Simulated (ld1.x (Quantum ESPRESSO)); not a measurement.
**Transferability test, TM potential for Po (Z = 84)**

- Element: polonium (Po)
- Generator: ld1.x (Quantum ESPRESSO) 7.5
- Type: norm-conserving Troullier–Martins (Kleinman–Bylander form)
- Functional: PBE
- Relativity: scalar-relativistic
- Frozen core: [Xe] 4f14 5d10
- Valence charge: 6
- Reference configuration: 6s2 6p4
- Partial waves: 6p (bound): rc 2.10 bohr; 6d channel at -0.2 Ry: rc 1.65 bohr; 6s (bound): rc 1.45 bohr
- Local potential: the s channel
- Core correction: none

Energies are relative to the spin-unpolarised reference configuration 6s2 6p4; without spin polarisation the order of configurations can differ from experiment.

| valence configuration | charge | ΔE all-electron (eV) | error AE − PS (meV) |
| --- | --- | --- | --- |
| 6s2 6p3 | +1 | 9.209 | -4.9 |
| 6s2 6p2 | +2 | 26.204 | -15 |
| 6s2 6p1 | +3 | 51.713 | -11 |
| 6s1 6p4 | +1 | 21.364 | -3.0 |
| 6s0 6p6 | 0 | 23.232 | +102 |
| 6s1 6p5 | 0 | 11.456 | +8.8 |
| 6s2 6p0 | +4 | 86.311 | +105 |

Cost: the run behind this took 1.4 s of wall time on one thread (processor not recorded).
